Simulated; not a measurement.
C₅H₅Tl, charge -1, quartet (typed; the unrestricted solution is spin-contaminated), geometry from GFN2-xTB of the parent state (such geometries of metal compounds can be far from the true shape) (a state made from the parent by changing its charge; the spin is typed, not shown lowest) (core potentials on Tl) (a gas-phase anion, which may not be bound at this level); HF/def2-SVP.

The program was given this input:
Input:
```yaml
crystal:
  periodic: [false, false, false]
  atoms:
    - {symbol: Tl, position_ang: [0.49955650, 0.05432898, -0.46385406]}
    - {symbol: C, position_ang: [-0.57076830, -1.21031528, 1.33460886]}
    - {symbol: C, position_ang: [-1.77067056, -1.01348084, 0.53804571]}
    - {symbol: C, position_ang: [-2.04537472, 0.32974821, 0.39952375]}
    - {symbol: C, position_ang: [-1.04926125, 1.12938587, 1.09332463]}
    - {symbol: C, position_ang: [-0.10995592, 0.16341922, 1.80270906]}
    - {symbol: H, position_ang: [-0.51638746, -2.06795827, 2.00917007]}
    - {symbol: H, position_ang: [-2.39607902, -1.82261880, 0.17164438]}
    - {symbol: H, position_ang: [-2.92084912, 0.74336513, -0.09297552]}
    - {symbol: H, position_ang: [-1.35954621, 2.05486012, 1.58399992]}
    - {symbol: H, position_ang: [0.00496998, 0.29916092, 2.89106764]}
basis:
  gaussian:
    orbitals: def2-SVP
hamiltonian:
  xc: hf
total_charge: -1
magnetization: {spin_polarized: true, initial_magnetization: 3}
```

What the program printed (banner, timings and long lists left out):

```
Functional definition: HF
1345 factors; integrals over basis functions are off by at most 1.6e-3 eV
mean field evaluation 1: about -9884.6693 eV, gradient 1.9e1 eV
mean field evaluation 2: about -9884.8414 eV, gradient 1.9e1 eV
mean field evaluation 4: about -9887.9347 eV, gradient 3.4e0 eV
mean field evaluation 8: about -9888.1018 eV, gradient 4.7e-1 eV
mean field evaluation 16: about -9888.1177 eV, gradient 1.6e-5 eV
mean field evaluation 32: about -9888.1589 eV, gradient 1.4e-5 eV
mean field evaluation 64: about -9888.1346 eV, gradient 1.8e-1 eV
mean field evaluation 96: about -9888.1524 eV, gradient 1.8e-1 eV
mean field evaluation 128: about -9888.1395 eV, gradient 1.6e-1 eV
mean field evaluation 160: about -9888.1149 eV, gradient 4.3e-1 eV
mean field evaluation 192: about -9886.9040 eV, gradient 2.7e0 eV
mean field evaluation 224: about -9887.6389 eV, gradient 6.2e-1 eV
mean field evaluation 256: about -9886.7745 eV, gradient 8.3e-1 eV
mean field evaluation 288: about -9887.7226 eV, gradient 1.5e-1 eV
mean field evaluation 320: about -9887.6317 eV, gradient 6.6e0 eV
mean field evaluation 352: about -9888.1177 eV, gradient 1.8e-4 eV
mean field -9888.15888511 eV, -363.3831365931 hartree, gradient 1.4e-5 eV, S^2 3.916665; 6 other end points of the search recorded, 0 dependent functions left out
reference -9888.15888511 eV, -363.3831365931 hartree; 30, 27 occupied and 91, 94 virtual orbitals, 1345 factors
Total energy: -9888.15888511 eV, -363.3831365931 hartree
```
